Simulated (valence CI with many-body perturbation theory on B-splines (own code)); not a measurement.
# Lv¹⁰¹⁺: calculated level list

Calculated by configuration interaction combined with many-body perturbation theory (CI+MBPT): five valence electrons over a frozen Dirac-Fock core [Ne], radial functions for each j: 11 s, 11 p, 10 d, 8 f, 5 g, 2 h, with the one-electron correlation potential Σ1 (screened to all orders), the two-electron term Σ2, the three-electron term Σ3, Breit, model QED; selected single and double excitations, second order for the rest, scaled by the run's own slope (own B-spline code, finite nucleus).

No measured spectrum was set against this ion. As an estimate, large intervals hold to a few tenths of a per cent, small ones and those within an open d or f shell to about a per cent. Among the levels kept, up to 4100 cm⁻¹ of a level comes from second order outside the variational space, and about a tenth of that is noise between levels of different J, which matters for small intervals. The start configuration was taken from a lighter ion of the sequence.

Levels 46 to 90 of 195, with energies above the lowest level, (3s^2 3p1/2^2 3p3/2) J=3/2. "Leading %" is the weight of the configuration and term that name the level; weights of strongly mixed levels are sums over their largest components and can fall short, so below about 35 % the name and the second component can differ from the true leading terms, or belong to a minority configuration. In the jj column 3d3/2^4 stands for four electrons in 3d with j = 3/2. Lifetimes count E1, E2, E3, M1 and M2 decay at the calculated energies, and are blank where another channel may lead or the interval is too uncertain; long ones can be off by a factor of two.

```tsv
No.	Configuration	Term	J	E (eV)	Leading %	Lifetime	Leading jj	g
46	3s2.3p.3d2	4G°	7/2	5125.5	48	122 fs	3s^2 3p1/2 3d3/2 3d5/2 (96 %)	0.994
47	3s2.3p.3d2	4G°	5/2	5135.9	16	35.8 fs	3s^2 3p1/2 3d3/2 3d5/2 (74 %)	1.029
48	3s2.3p.3d2	4D°	3/2	5143.3	43	96.8 fs	3s^2 3p1/2 3d3/2 3d5/2 (97 %)	1.112
49	3s2.3p.3d2	2H°	9/2	5147.0	57	229 fs	3s^2 3p1/2 3d3/2 3d5/2 (100 %)	0.974
50	3s2.3p.3d2	4P°	1/2	5150.6	46	195 fs	3s^2 3p1/2 3d3/2 3d5/2 (94 %)	1.699
51	3s2.3p.3d2	4D°	5/2	5226.9	14	2.00 fs	3s^2 3p1/2 3d3/2 3d5/2 (75 %)	1.122
52	3s2.3p.3d2	2F°	7/2	5229.6	43	2.28 fs	3s^2 3p1/2 3d3/2 3d5/2 (84 %)	1.082
53	3s2.3p.3d2	2P°	3/2	5243.5	24	2.03 fs	3s^2 3p1/2 3d3/2 3d5/2 (80 %)	1.288
54	3s.3p2.3d2	4F	7/2	5476.2	29	236 fs	3s 3p1/2^2 3d3/2 3d5/2 (100 %)	1.173
55	3s.3p2.3d2	4F	5/2	5481.8	25	229 fs	3s 3p1/2^2 3d3/2 3d5/2 (100 %)	1.147
56	3s.3p2.3d2	4P	3/2	5495.7	30	222 fs	3s 3p1/2^2 3d3/2 3d5/2 (100 %)	1.512
57	3s.3p2.3d2	2G	9/2	5504.8	32	221 fs	3s 3p1/2^2 3d3/2 3d5/2 (100 %)	1.127
58	3s.3p2.3d2	2F	5/2	5514.0	26	210 fs	3s 3p1/2^2 3d3/2 3d5/2 (100 %)	1.071
59	3s.3p2.3d2	2G	7/2	5522.6	35	210 fs	3s 3p1/2^2 3d3/2 3d5/2 (100 %)	0.919
60	3s.3p2.3d2	2P	3/2	5530.5	23	203 fs	3s 3p1/2^2 3d3/2 3d5/2 (100 %)	1.090
61	3s.3p2.3d2	2P	1/2	5541.6	34	195 fs	3s 3p1/2^2 3d3/2 3d5/2 (100 %)	1.286
62	3s2.3p.3d2	4D°	7/2	5795.6	41	109 fs	3s^2 3p1/2 3d5/2^2 (99 %)	1.223
63	3s2.3p.3d2	2G°	9/2	5803.8	39	121 fs	3s^2 3p1/2 3d5/2^2 (100 %)	1.101
64	3s2.3p.3d2	2P°	3/2	5816.6	30	103 fs	3s^2 3p1/2 3d5/2^2 (100 %)	1.283
65	3s2.3p.3d2	2F°	5/2	5821.2	39	109 fs	3s^2 3p1/2 3d5/2^2 (100 %)	1.058
66	3s2.3p.3d2	2P°	1/2	5865.7	70	97.1 fs	3s^2 3p1/2 3d5/2^2 (100 %)	0.608
67	3s.3p2.3d2	4F	9/2	6137.4	36	122 fs	3s 3p1/2^2 3d5/2^2 (100 %)	1.249
68	3s.3p2.3d2	4P	5/2	6165.9	23	110 fs	3s 3p1/2^2 3d5/2^2 (100 %)	1.321
69	3s.3p2.3d2	2F	7/2	6179.8	27	114 fs	3s 3p1/2^2 3d5/2^2 (100 %)	1.075
70	3s.3p2.3d2	2D	3/2	6190.1	28	105 fs	3s 3p1/2^2 3d5/2^2 (100 %)	1.025
71	3s.3p2.3d2	4P	1/2	6220.1	39	16.3 fs	3s 3p1/2^2 3d5/2^2 (92 %)	1.938
72	3s2.3p2.4s	4P	1/2	6241.6	41	1.92 fs	3s^2 3p1/2^2 4s (92 %)	1.972
73	3s2.3p2.4p	2P°	1/2	6385.1	48	4.62 fs	3s^2 3p1/2^2 4p1/2 (100 %)	0.635
74	3s2.3p3	2P°	3/2	7343.0	50	587 fs	3s^2 3p3/2^3 (99 %)	1.294
75	3s.3p4	4P	3/2	7639.9	68	9.86 fs	3s 3p1/2 3p3/2^3 (85 %)	1.465
76	3s.3p4	2D	5/2	7677.2	60	8.93 fs	3s 3p1/2 3p3/2^3 (89 %)	1.271
77	3s.3p4	2P	1/2	7709.0	43	6.00 fs	3s 3p1/2 3p3/2^3 (66 %)	1.460
78	3s.3p4	2P	3/2	7713.8	34	3.97 fs	3s 3p1/2 3p3/2^3 (75 %)	1.152
79	3s2.3p2.3d	2F	7/2	7770.1	40	5.47 fs	3s^2 3p3/2^2 3d3/2 (99 %)	1.069
80	3s2.3p2.3d	2D	5/2	7779.7	24	3.35 fs	3s^2 3p3/2^2 3d3/2 (89 %)	1.122
81	3s2.3p2.3d	4D	3/2	7794.0	24	2.47 fs	3s^2 3p3/2^2 3d3/2 (76 %)	1.125
82	3s2.3p2.3d	4P	1/2	7800.6	36	1.80 fs	3s^2 3p3/2^2 3d3/2 (66 %)	1.657
83	3s2.3p2.3d	2D	3/2	7817.7	55	2.67 fs	3s^2 3p3/2^2 3d3/2 (83 %)	0.797
84	3s2.3p2.4p	2P°	3/2	7851.7	36	7.60 fs	3s^2 3p1/2^2 4p3/2 (100 %)	1.314
85	3s.3p3.3d	6D°	3/2	7998.9	30	20.0 fs	3s 3p1/2 3p3/2^2 3d3/2 (88 %)	1.240
86	3s.3p3.3d	6D°	1/2	8013.1	48	14.8 fs	3s 3p1/2 3p3/2^2 3d3/2 (98 %)	2.174
87	3s.3p3.3d	4F°	5/2	8018.9	36	17.1 fs	3s 3p1/2 3p3/2^2 3d3/2 (98 %)	1.169
88	3s2.3p2.4d	2D	3/2	8021.6	44	4.93 fs	3s^2 3p1/2^2 4d3/2 (100 %)	0.779
89	3s.3p3.3d	4G°	7/2	8038.3	38	11.0 fs	3s 3p1/2 3p3/2^2 3d3/2 (100 %)	1.131
90	3s.3p3.3d	2G°	9/2	8060.8	50	13.7 fs	3s 3p1/2 3p3/2^2 3d3/2 (100 %)	1.117
```

Time and hardware: the run behind this took 2.7 min of wall time on one thread of Arm Neoverse V2. The host was shared with other jobs, which can slow a run.
